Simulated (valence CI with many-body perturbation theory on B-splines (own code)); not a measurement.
# Es XXXVI in brief

Level of theory: valence CI with perturbative core correlation (CI+MBPT): four valence electrons over a frozen Dirac-Fock core [Kr] 4d10 4f14, a basis of 11 s, 11 p, 10 d, 8 f, 5 g, 2 h functions for each j, with the one-electron correlation potential Σ1, the two-electron term Σ2, the three-electron term Σ3, Breit, model QED; selected CI, second order for the rest, scaled by the run's own slope (own B-spline code, finite nucleus).

The last digits are not significant, and no measured levels were compared; by estimate large intervals hold to a few tenths of a per cent, small ones and those within an open d or f shell to about a per cent. The list stops below the first excitations out of the core.

Levels are named by their leading jj configuration (3d3/2^4 stands for four electrons in 3d with j = 3/2), which in mixed levels can hold well under half, so a name can repeat and another be missing.

Rates and lifetimes use the calculated energies. Strong lines usually hold to 10 to 20 %, long lifetimes can be off by a factor of two.

What is the ground level?

(5s^2 5p1/2^2) J=0, composition 69 % 5s2.5p2 3P + 31 % 5s2.5p2 1S.

How well does LS coupling describe the low levels?

Among the lowest 7 levels the leading LS term, summed over configurations, holds 64 % on average. For single configurations the figures are 64 % in LS and 99 % in jj coupling. Terms mix most in the J = 1 level at 1643300 cm⁻¹, where the leading one holds 34 %.

Name the longest-lived excited levels whose lifetime is computed, and their main decay.

(5s^2 5p1/2 5p3/2) J=2 at 930150 cm⁻¹ lives 691 ns, mostly by E2 to (5s^2 5p1/2^2) J=0; (5s^2 5p1/2 5p3/2) J=1 at 906360 cm⁻¹ lives 118 ns, mostly by M1 to (5s^2 5p1/2^2) J=0.

What is the ionisation energy?

1323.3 eV; NIST lists 1310 ± 70 eV (theoretical).

Among levels below 1921400 cm⁻¹, which E1 lines absorb most strongly from the ground level?

to (5s 5p1/2^2 5p3/2) J=1 at 6.085 nm, f = 1.08.

Where does the other parity begin?

At (5s 5p1/2^2 5p3/2) J=2, 1564300 cm⁻¹.

Run time: a run of the calculation behind this took 1.9 min (wall time) on one thread of Arm Neoverse V1. The host was shared with other jobs, which can slow a run.
